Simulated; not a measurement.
Reactions of H$_{6}$N$_{2}$Si (`N[SiH2]N`).

Program: an electronic-structure code. Geometries: PBE0-D4/def2-TZVP. ΔE: electronic, gas phase. CCSD(T)/CBS adds triple-zeta CCSD(T) − MP2 to the extrapolated MP2 energy (def2 sets, frozen cores). Small cases extrapolate CCSD(T) itself. Open shells (•) are unrestricted, without spin–orbit coupling. Bonds to Ge are less sure, by a few kJ/mol each and by 10 to 20 or more in all where they break to atoms, as the def2 sets lack core-valence functions. Scalar relativity is left out up to krypton. Each species was taken in one conformer, which may not be the lowest. Close contacts that the SMILES don't draw, and that count in the energies: H···Al 1.86 Å in `N[SiH2]B[CH2][AlH2]`.

```json
{"reaction": "`N[SiH2]N` → NH₃ + `N[SiH]`", "MP2/CBS(def2) (eV)": "2.43"}
{"reaction": "`N[SiH2]N` + `[OH]`• → `N[SiH]N`• + H₂O", "MP2/CBS(def2) (eV)": "-1.44"}
{"reaction": "`N[SiH2]N` + `N[SiH](O)Cl` → `N[SiH2]O[SiH](N)Cl` + NH₃", "MP2/CBS(def2) (eV)": "-0.68"}
{"reaction": "`N[SiH2]N` + GeH₄ → `N[SiH2][GeH3]` + NH₃", "MP2/CBS(def2) (eV)": "0.56"}
{"reaction": "`N[SiH2]N` + `B[CH2][AlH2]` → `N[SiH2]B[CH2][AlH2]` + NH₃", "MP2/CBS(def2) (eV)": "0.57"}
{"reaction": "`N[SiH2]N` → H₂ + `N[Si]N`", "MP2/CBS(def2) (eV)": "1.52"}
{"reaction": "`N[SiH2]N` → `NN[SiH3]`", "MP2/CBS(def2) (eV)": "2.70"}
{"reaction": "`N[SiH2]N` + `CB(C)S` → `CB(C)[SiH2]N` + `NS`", "MP2/CBS(def2) (eV)": "3.19"}
{"reaction": "`N[SiH2]N` → H• + `N[SiH]N`•", "MP2/CBS(def2) (eV)": "4.20"}
{"reaction": "`N[SiH2]N` + H• → `N[SiH]N`• + H₂", "MP2/CBS(def2) (eV)": "-0.36"}
```

Task: Give the CCSD(T)/CBS values in the same order. (Estimate.)

Result: the program gave: 2.28, -1.19, -0.69, 0.52, 0.51, 1.46, 2.59, 3.04, 4.30, -0.47 eV.

Largest T1 diagnostic: 0.015, for `N[SiH]`.

Extrapolated directly: `N[SiH2]N` → NH₃ + `N[SiH]`; `N[SiH2]N` → H₂ + `N[Si]N`.

Wall times of runs on species here (2 to 15 atoms): PBE0-D4/def2-TZVP relaxation (18 runs), 0.15 to 75 s each on 2 to 4 threads, plus one NVIDIA H100 GPU for one of the runs; PBE0-D4/def2-TZVP vibrational analysis (16 runs), 0.15 s to 3.1 min each on 2 to 4 threads. They ran on various AMD EPYC and Arm Neoverse processors (where recorded). Some hosts and some GPUs were shared with other jobs. The program was a development build.
